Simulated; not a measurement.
Species: SiBr, charge 0, multiplicity 2. SMILES: [Si]Br

Atoms: Si1, Br2. Bonds: Si1-Br2.

Optimised bond lengths (Å) and angles (degrees) at several levels: HF/def2-TZVP with the program; B3LYP-D3(BJ)/def2-TZVP with the program; wB97X-V/def2-TZVP with the program.

| coordinate | HF/def2-TZVP | B3LYP-D3(BJ)/def2-TZVP | wB97X-V/def2-TZVP |
|---|---|---|---|
| Si1-Br2 | 2.251 | ___ | 2.226 |

Problem. Complete the blanks.

Solution. 
- Si1-Br2, B3LYP-D3(BJ)/def2-TZVP: 2.252
